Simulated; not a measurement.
`CO[SiH](Cl)C#N` → `C#N` + `CO[Si]Cl` at 298.15 K and 1 bar (silylene formation by 1,1-elimination).

Computed with an electronic-structure code on PBE0-D4/def2-TZVP structures; ΔE is electronic, products minus reactants. CCSD(T)/CBS is the MP2 limit (def2-TZVPP, def2-QZVPP) plus CCSD(T) − MP2 in def2-TZVPP, frozen cores. This one scheme is used for every species. Each species was taken in one conformer, which may not be the lowest.

| species | CCSD(T)/CBS energy (Eh) | H − E (kJ/mol) | S (J/(mol·K)) |
| --- | --- | --- | --- |
| `CO[SiH](Cl)C#N` | -957.32533 | 186.9 | 375.8 |
| `C#N` | -93.32098 | 52.4 | 201.2 |
| `CO[Si]Cl` | -863.93892 | 132.7 | 321.4 |

H − E and S are ideal-gas, rigid-rotor, harmonic terms from PBE0-D4/def2-TZVP, for one conformer and one mirror image of each species. 1 Eh = 2625.50 kJ/mol, R = 8.31446 J/(mol·K).

Problem. By hand: ΔE, ΔH, ΔS and ΔG.

Solution. ΔE = (-93.32098) + (-863.93892) − (-957.32533) = 0.06543 Eh = 171.8 kJ/mol. Δ(H − E) = 52.4 + 132.7 − 186.9 = -1.8, so ΔH = 170.0 kJ/mol. ΔS = 201.2 + 321.4 − 375.8 = 146.8 J/(mol·K). ΔG = 170.0 − 298.15 × (146.8)/1000 = 126.2 kJ/mol.

Problem. By hand: the equilibrium constant, and the temperature at which ΔG would vanish if ΔH and ΔS stayed fixed.

Solution. log₁₀ K = −ΔG/(RT ln 10) = -22.1. ΔG = 0 at ΔH/ΔS = 1158 K.

The number of gas molecules changes by +1, which sets the sign of ΔS. A doubt of 5 kJ/mol in ΔE shifts log₁₀ K by 0.9 here. Other conformers and mirror images would add mixing entropy, several J/(mol·K) or more a flexible species. These are equilibria of isolated gas molecules and say nothing of rates. Largest T1 diagnostic: 0.014 (customary marks: 0.02 for closed shells, 0.045 for open ones).

Wall times of runs on species here (3 to 10 atoms): PBE0-D4/def2-TZVPP single point (3 runs), 0.3 to 3.9 s each; MP2/def2-QZVPP single point (2 runs), 15 to 25 s each; PBE0-D4/def2-TZVP relaxation (3 runs), 1.3 to 60 s each; PBE0-D4/def2-TZVP vibrational analysis (3 runs), 3.6 s to 3 min each. They ran on 2 to 4 threads of Arm Neoverse V1 (where recorded). Some hosts were shared, so the times are rough. The program was a development build.
